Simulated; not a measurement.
Reactions of `[SiH3][SiH2][SiH2][GeH2][SiH2][SiH3]`.

Calculated with an electronic-structure code (gas phase, PBE0-D4/def2-TZVP geometries, no zero-point term in ΔE). CCSD(T)/CBS is the MP2 limit (def2-TZVPP, def2-QZVPP) plus CCSD(T) − MP2 in def2-TZVPP, frozen cores. This one scheme is used for every species. DFT in def2-TZVPP. For Ge, Mg outer-core shells are correlated without core-valence functions, which leaves a few kJ/mol of doubt a bond. Scalar relativity is left out up to krypton. One conformer a species, not always the lowest. Close contacts that the SMILES don't draw, and that count in the energies: H···Al 2.01 Å in `[AlH2][SiH2][SiH2][SiH3]`.

| reaction | CCSD(T)/CBS(def2) (kJ/mol) |
| --- | --- |
| `[SiH3][SiH2][SiH2][GeH2][SiH2][SiH3]` + `[SiH3][SiH2][SiH3]` → `[SiH3][SiH2][SiH2][SiH2][SiH2][SiH3]` + `[SiH3][SiH2][GeH3]` | 16 |
| `[SiH3][SiH2][SiH2][GeH2][SiH2][SiH3]` + `[AlH3]` → `[AlH2][SiH2][SiH2][SiH3]` + `[SiH3][SiH2][GeH3]` | 9 |
| `[SiH3][SiH2][SiH2][GeH2][SiH2][SiH3]` + `O=CO` → `O=CO[SiH2][SiH3]` + `[SiH3][SiH2][SiH2][GeH3]` | ? |
| `[SiH3][SiH2][SiH2][GeH2][SiH2][SiH3]` + `[OH][Mg][N]([SiH3])[SiH3]` → `[SiH3][O][Mg][N]([SiH3])[SiH3]` + `[SiH3][SiH2][GeH2][SiH2][SiH3]` | -113 |

Q: Fill in the missing values. (Estimate.)

A: The calculation gave: `[SiH3][SiH2][SiH2][GeH2][SiH2][SiH3]` + `O=CO` → `O=CO[SiH2][SiH3]` + `[SiH3][SiH2][SiH2][GeH3]`: -41.8 kJ/mol.

Largest T1 diagnostic: 0.016, for `O=CO`.

Wall-clock times of runs on species here (4 to 20 atoms): PBE0-D4/def2-TZVPP single point (12 runs), 0.35 to 5.5 s each on 2 to 8 threads, plus one NVIDIA H100 GPU for 4 of the runs; CCSD(T)/def2-QZVPP single point (2 runs), 4.9 s to 8 min each on 2 threads. They ran on various AMD EPYC, Arm Neoverse and Intel Xeon processors (where recorded). Some hosts and some GPUs were shared, and the program was a development build.
